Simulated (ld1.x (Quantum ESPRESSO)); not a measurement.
PBE PAW dataset for rhodium (Rh), scalar-relativistic all-electron reference.

| Item | Value |
| --- | --- |
| Element | Rh (Z = 45) |
| Generator | ld1.x (Quantum ESPRESSO) 7.5 |
| Type | PAW |
| Functional | PBE |
| Relativity | scalar-relativistic |
| Frozen core | [Ar] 3d10 4s2 |
| Valence charge | 15 |
| Reference configuration | 4p6 4d8 5s1 5p0 |
| Partial waves | 5s (bound): rcut 1.75, rcutus 2.10 bohr; 5s channel at 3.55 Ry: rcut 1.75, rcutus 2.10 bohr; 4p (bound): rcut 1.45, rcutus 1.70 bohr; 5p (bound, empty): rcut 1.45, rcutus 1.70 bohr; 4d (bound): rcut 1.50, rcutus 1.80 bohr; 4d channel at 0.05 Ry: rcut 1.50, rcutus 1.80 bohr |
| Local potential | all-electron potential smoothed inside 1.30 bohr (lloc = -2) |
| Core correction | Bessel-smoothed model core inside 1.35 bohr |
| Augmentation charge | PSQ, inside the norm-conserving radii |

All-electron outer shells of the reference configuration (PBE, scalar-relativistic, ld1.x):

```
shell  level (eV)  outermost node (bohr)  outermost maximum (bohr)
   3d     -300.61                      –                      0.29
   4s      -82.49                   0.47                      0.88
   4p      -50.42                   0.47                      0.94
   4d       -5.94                   0.46                      1.14
   5s       -4.30                   1.19                      2.63
   5p       -0.85                   1.35                      3.93
```

**Question.** Does this generation succeed?

**Answer.** No. ld1.x (Quantum ESPRESSO) 7.5 stopped with "run_pseudo: Errors in PS-KS equation": the pseudo-atom solver did not find the valence states with the expected number of nodes, which is the usual sign of a ghost state. Before that it printed "Warning: n=1, l=0 expected 0 nodes, found 1".

The calculation behind this lasted 0.93 s of wall time on one thread (processor not recorded).
